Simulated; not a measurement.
These are the eigenvalues of the occupied orbitals of an atom or ion with whole-number occupations (eV). Calculated with a radial shooting solver on a logarithmic mesh with Libxc functionals: scalar-relativistic Kohn-Sham, PBE, spin-polarised, spherical densities, finite nucleus; Fermi nuclear charge, rms radius of each element as measured or else 0.836 A^(1/3) + 0.57 fm.

orbital  eigenvalue
1s up     -142269.9
1s down   -142269.7
2s up     -32593.89
2s down   -32579.60
2p up     -27705.31
2p down   -27692.65
3s up     -12607.07
3s down   -12587.67
3p up     -11221.17
3p down   -11202.66
3d up     -10301.63

Which element is it, and in what charge state? The configuration may be excited. Open shells, if any, are filled with parallel spins first.

Answer. Z = 98, californium, charge +78: Cf78+ in [Ar] 3d2. The list shows which subshells hold electrons but not how many an open one holds; the 1s level, -5228.3 hartree, gives Z - s = 102.3 by -(Z - s)^2/2, which with screening and relativity narrows Z to a few neighbours, and the depths of the outer levels then fix element, charge and occupations together.

The run behind this needed 0.13 s of wall time on one thread (processor not recorded).
